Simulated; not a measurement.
Values are calculated unless marked as measured or tabulated.
Ionisation ladder of iodine, from I I to I XXII. Each ion is in the ground configuration listed by NIST, and IE = E(next ion) - E(this ion). Level of theory: Dirac Kohn-Sham, BLYP, spin-unpolarised, spherical densities, finite nucleus; open shells fill j = l - 1/2 first; Fermi nuclear charge, rms radius 4.75 fm (a radial shooting solver on a logarithmic mesh with Libxc functionals).

| species | configuration | E (hartree) | IE, Delta-SCF (eV) | IE, NIST (eV) | kind | error (eV) |
|---|---|---|---|---|---|---|
| I I | [Kr] 4d10 5s2 5p5 | -7119.47280 | 10.557 | 10.451 | exp. | +0.106 |
| I II | [Kr] 4d10 5s2 5p4 | -7119.08483 | 19.192 | 19.131 | exp. | +0.061 |
| I III | [Kr] 4d10 5s2 5p3 | -7118.37953 | 28.620 | 29.57 | exp. | -0.950 |
| I IV | [Kr] 4d10 5s2 5p2 | -7117.32778 | 40.300 | 40.36 | exp. | -0.057 |
| I V | [Kr] 4d10 5s2 5p1 | -7115.84676 | 51.257 | 51.52 | exp. | -0.263 |
| I VI | [Kr] 4d10 5s2 | -7113.96310 | 75.492 | 74.4 | semi-emp. | +1.092 |
| I VII | [Kr] 4d10 5s1 | -7111.18881 | 88.553 | 87.6 | semi-emp. | +0.943 |
| I VIII | [Kr] 4d10 | -7107.93456 | 150.40 | 150.8 | exp. | -0.4 |
| I IX | [Kr] 4d9 | -7102.40761 | 174.14 | 171 | theory | +3.1 |
| I X | [Kr] 4d8 | -7096.00792 | 198.73 | 197 | theory | +1.7 |
| I XI | [Kr] 4d7 | -7088.70484 | 224.10 | 221 | theory | +3.2 |
| I XII | [Kr] 4d6 | -7080.46914 | 250.24 | 247 | theory | +3.2 |
| I XIII | [Kr] 4d5 | -7071.27282 | 277.12 | 279 | theory | -1.9 |
| I XIV | [Kr] 4d4 | -7061.08887 | 307.16 | 307 | theory | +0.2 |
| I XV | [Kr] 4d3 | -7049.80108 | 335.63 | 335 | theory | +0.6 |
| I XVI | [Kr] 4d2 | -7037.46681 | 364.78 | 365 | theory | -0.2 |
| I XVII | [Kr] 4d1 | -7024.06131 | 394.59 | 393 | theory | +1.6 |
| I XVIII | [Kr] | -7009.56054 | 505.94 | 505 | theory | +0.9 |
| I XIX | [Ar] 3d10 4s2 4p5 | -6990.96746 | 537.75 | 535 | theory | +2.7 |
| I XX | [Ar] 3d10 4s2 4p4 | -6971.20566 | 569.95 | 569 | theory | +0.9 |
| I XXI | [Ar] 3d10 4s2 4p3 | -6950.26048 | 602.51 | 601 | theory | +1.5 |
| I XXII | [Ar] 3d10 4s2 4p2 | -6928.11863 | 651.62 | 649 | theory | +2.6 |

Reference values: NIST Atomic Spectra Database (exp. = measured, semi-emp. = semi-empirical, theory = theoretical value adopted there). Errors are taken from the NIST values before rounding. The ionisation energy per charge of the ion left behind rises most, in proportion, at I VIII ([Kr] 4d10), from 12.650 to 18.800 eV. Against the entries that are not theoretical the mean signed error is 0.0 % and the largest -3.2 %. Spin polarisation and multiplet splitting are left out, so open shells lie too high by an amount that depends on their filling.

Beside tabulated values, note that spin-unpolarised runs miss the spin-polarisation part of the exchange energy of open shells.

Run times: 23 timed runs behind this took 0.08 to 2.6 s of wall time each (median 0.09 s), on one thread (processor not recorded).
